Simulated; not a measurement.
H2Cl3NTi, charge +1, doublet, geometry from GFN2-xTB (such geometries of metal compounds can be far from the true shape) (the multiplicity is a formal guess); PBE/3-21G.

A correct input:

Here is a job for the program.
Input:
```yaml
crystal:
  periodic: [false, false, false]
  atoms:
    - {symbol: Ti, position_ang: [-0.15933157, -0.28753756, -0.03001478]}
    - {symbol: Cl, position_ang: [1.81496282, -0.36330626, -0.82880679]}
    - {symbol: Cl, position_ang: [0.04958993, 0.37113781, 1.98970337]}
    - {symbol: Cl, position_ang: [-1.03069202, 1.41270484, -0.99761125]}
    - {symbol: N, position_ang: [-1.11563369, -1.86527973, -0.22119152]}
    - {symbol: H, position_ang: [-0.92094631, -2.61967004, -0.89011522]}
    - {symbol: H, position_ang: [-1.93995560, -2.14666456, 0.32293042]}
basis:
  gaussian:
    orbitals: 3-21G.json
hamiltonian:
  xc: pbe
total_charge: 1
magnetization: {spin_polarized: true, initial_magnetization: 1}
```
The basis file holds 3-21G in the JSON format of the Basis Set Exchange.

It converges to -2274.01524 Eh.

Edit:
```diff
 magnetization: {spin_polarized: true, initial_magnetization: 1}
+scf: {max_iter: 200}
```

Q: Predict the outcome of the edited job.

A: A plane-wave key was typed in a Gaussian-basis run. The program stops before any SCF cycle: `Error: invalid value for 'basis.gaussian': such a run doesn't read scf.max_iter; remove what it names`.

Edit:
```diff
   xc: pbe
-total_charge: 1
+total_charge: 2
 magnetization: {spin_polarized: true, initial_magnetization: 1}
```

Q: What does the program do after this edit?

A: The charge was typed as 2. The program stops before any SCF cycle: `Error: a molecule whose nuclei and cores have a total charge of 82 cannot have a net charge of 2 together with 1 unpaired electrons`.

Edit:
```diff
-    - {symbol: Cl, position_ang: [1.81496282, -0.36330626, -0.82880679]}
+    - {symbol: Cl, position_ang: [0.43295675, -0.31026817, -0.26965238]}
```

Q: Predict the outcome of the edited job.

A: Two atoms were placed far too close. The run ends without an error, but with the wrong result: -2256.25228 Eh against -2274.01524 Eh for the correct input (17.76 Eh). Signs: <S^2> 0.89 in place of 0.76.

Edit:
Input:
```diff
   atoms:
-    - {symbol: Ti, position_ang: [-0.15933157, -0.28753756, -0.03001478]}
-    - {symbol: Cl, position_ang: [1.81496282, -0.36330626, -0.82880679]}
-    - {symbol: Cl, position_ang: [0.04958993, 0.37113781, 1.98970337]}
-    - {symbol: Cl, position_ang: [-1.03069202, 1.41270484, -0.99761125]}
-    - {symbol: N, position_ang: [-1.11563369, -1.86527973, -0.22119152]}
-    - {symbol: H, position_ang: [-0.92094631, -2.61967004, -0.89011522]}
-    - {symbol: H, position_ang: [-1.93995560, -2.14666456, 0.32293042]}
+    - {symbol: Ti, position_ang: [-0.30109303, -0.54336724, -0.05671971]}
+    - {symbol: Cl, position_ang: [3.42978266, -0.68654933, -1.56621784]}
+    - {symbol: Cl, position_ang: [0.09371139, 0.70134882, 3.75999444]}
+    - {symbol: Cl, position_ang: [-1.94772564, 2.66962524, -1.88521204]}
+    - {symbol: N, position_ang: [-2.10824213, -3.52486784, -0.41799139]}
+    - {symbol: H, position_ang: [-1.74033630, -4.95045891, -1.68207399]}
+    - {symbol: H, position_ang: [-3.66598478, -4.05660810, 0.61025005]}
 basis:
```

Q: What does the program do after this edit?

A: Coordinates in bohr were typed under position_ang. The run ends without an error, but with the wrong result: -2273.29400 Eh against -2274.01524 Eh for the correct input (452.6 kcal/mol). Signs: <S^2> 3.58 in place of 0.76.
